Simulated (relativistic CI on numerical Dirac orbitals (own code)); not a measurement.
Computed by Dirac-Coulomb-Breit CI, KLI orbitals optimised for each configuration, model QED (radiative potential, 1s self-energy scaled to tabulated hydrogen-like ionisation energies), unscaled Slater integrals (own radial code, finite nucleus).

The strongest absorption lines from the ground level of an ion, among the configurations computed and to levels below about 679 eV (vacuum wavelength in Å, gf): 20.876 (0.23), 34.427 (10), 34.684 (6.2), 36.401 (5.3), 36.619 (3.3), 42.036 (0.3), 42.408 (0.62), 43.081 (0.25).

Q: Which ion is it?
A. Th⁴³⁺
B. Fr³⁸⁺
C. Tl³⁴⁺
D. Fr⁴⁰⁺

A: D. Fr⁴⁰⁺ has 47 electrons and the ground level 4s²4p⁶4d¹⁰4f ²F°5/2; the strongest line goes to 4s²4p⁶4d⁹4f² ²F5/2. The pattern of lines fixes the number of electrons, and along that sequence the line energies rise steadily with the charge (about as its square where n changes within one kind of shell, about linearly where n is kept but much faster in heavy ions where fine structure, which grows about as Z⁴, sets the gap, and irregularly where shells cross), which fixes Z. Configurations outside the model, such as inner-shell arrays, can give stronger lines. At this charge energies of transitions that change n are usually good to better than 1 %, and those within a shell (Δn = 0) to a few per cent.

LS names give the leading component of a level, which can be under half, so a name can repeat, a term be missing and a line seem to break the LS rules.

Timing: the calculation behind this needed 1.9 s of wall time on one thread (processor not recorded).
